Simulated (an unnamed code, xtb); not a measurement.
PBE against PBE0 for H6O3Si2 (SMILES O[SiH2]O[SiH2]O), multiplicity 1. Each level is taken at its own relaxed geometries (xtb for GFN2-xTB; the unnamed code for the rest; where no basis is named, def2-TZVP; DFT functionals carry a dispersion term only where D3 is named).

The structure compared is the lowest at PBE0 among those that both levels reach and that pass the checks made (modes over 15 cm⁻¹, clear bonding, no singlet with degenerate open orbitals and, where defined, T1 under 0.022 for singlets or 0.03 for open shells and <S²> within 0.1 of the pure value). Its geometry at PBE0:

```xyz
11

O     -2.2399     0.6703     0.5461
Si    -1.3461    -0.6995     0.4515
O      0.2591    -0.4075     0.4511
Si     1.5113     0.4395    -0.1627
O      1.5220     0.4583    -1.8009
H     -2.2637     1.1428     1.3789
H     -1.6034    -1.5775     1.6189
H     -1.7413    -1.3340    -0.8238
H      2.7394    -0.2037     0.3644
H      1.4047     1.8574     0.2413
H      1.7579    -0.3459    -2.2647
```
Charge 0, spin multiplicity 1.

```
quantity                               GFN2-xTB    PBE   PBE0  PBE − PBE0
-------------------------------------  --------  -----  -----  ----------
mean O–H bond (Å)                         0.953  0.969  0.958      +0.011
mean O–Si bond (Å)                        1.620  1.654  1.635      +0.019
mean Si–H bond (Å)                        1.456  1.490  1.481      +0.009
highest mode (cm⁻¹)                        3669   3766   3929        -162
harmonic zero-point energy (kcal/mol)     40.34  41.54  42.99       -1.45
```

The ab initio and DFT runs are restricted. Only some starts were tried; other isomers or loose complexes may lie lower. Modes are matched by rank, not by symmetry. 

PBE0 is itself an approximate functional, so these are differences between two approximations. Differences are taken before rounding.
Bonds are judged by distance (1.2 times the sum of covalent radii, 1.32 for bridging hydrogen, 1.5 where pieces are held stiffly; atoms across a flat four-ring of two O, N, S or halogen bridges, and doubly bridged s-block atoms, are not joined).
